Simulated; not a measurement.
Species: neutral molybdenum. Configuration: [Kr] 4d3 5s1 5p2 (not the ground configuration).

Method: Dirac Kohn-Sham, RPBE, spin-unpolarised, spherical densities, point nucleus; open shells fill j = l - 1/2 first; computed with a radial shooting solver on a logarithmic mesh with Libxc functionals.

Energy parts (hartree):
part                       energy
total                 -4049.14861
kinetic                4198.86589
electron-nucleus      -9770.84550
Hartree                1646.42826
exchange-correlation   -123.59726

Orbitals (lengths in bohr, moments of r in powers of bohr; r(max) is where P^2 peaks):
1s1/2: occ. 2; eigenvalue (hartree) -728.4830; r(max) 0.02287; <1/r> 43.56; <r^4> 7.206e-06
2s1/2: occ. 2; eigenvalue (hartree) -103.1522; r(max) 0.1297; <1/r> 9.914; <r^4> 0.001333
2p1/2: occ. 2; eigenvalue (hartree) -94.90179; r(max) 0.1010; <1/r> 9.888; <r^4> 0.0008861
2p3/2: occ. 4; eigenvalue (hartree) -90.98663; r(max) 0.1048; <1/r> 9.415; <r^4> 0.0009921
3s1/2: occ. 2; eigenvalue (hartree) -17.83237; r(max) 0.3837; <1/r> 3.392; <r^4> 0.06868
3p1/2: occ. 2; eigenvalue (hartree) -14.69533; r(max) 0.3710; <1/r> 3.290; <r^4> 0.07122
3p3/2: occ. 4; eigenvalue (hartree) -14.05055; r(max) 0.3803; <1/r> 3.176; <r^4> 0.07825
3d3/2: occ. 4; eigenvalue (hartree) -8.51377; r(max) 0.3211; <1/r> 2.987; <r^4> 0.08186
3d5/2: occ. 6; eigenvalue (hartree) -8.39166; r(max) 0.3238; <1/r> 2.958; <r^4> 0.08440
4s1/2: occ. 2; eigenvalue (hartree) -2.66992; r(max) 0.9878; <1/r> 1.243; <r^4> 2.815
4p1/2: occ. 2; eigenvalue (hartree) -1.77166; r(max) 1.051; <1/r> 1.126; <r^4> 4.244
4p3/2: occ. 4; eigenvalue (hartree) -1.67781; r(max) 1.075; <1/r> 1.094; <r^4> 4.672
4d3/2: occ. 3; eigenvalue (hartree) -0.37353; r(max) 1.317; <1/r> 0.7847; <r^4> 24.38
4d5/2: occ. 0; eigenvalue (hartree) -0.36394; r(max) 1.328; <1/r> 0.7767; <r^4> 25.46
5s1/2: occ. 1; eigenvalue (hartree) -0.25946; r(max) 2.720; <1/r> 0.4066; <r^4> 203.3
5p1/2: occ. 2; eigenvalue (hartree) -0.11167; r(max) 3.368; <1/r> 0.3125; <r^4> 632.4
5p3/2: occ. 0; eigenvalue (hartree) -0.10498; r(max) 3.454; <1/r> 0.3035; <r^4> 707.4

The highest occupied level is 5p1/2 at -3.039 eV. The configuration is held as typed, so some empty levels lie below it. The density falls to 0.001 e/bohr^3 at r = 5.27 bohr. Summed over all electrons, <r^2> = 77.31 bohr^2, which gives a Langevin (diamagnetic) susceptibility term of -61.2 x 10^-6 cm^3/mol.

The run behind this needed 0.12 s of wall time on one thread (processor not recorded).
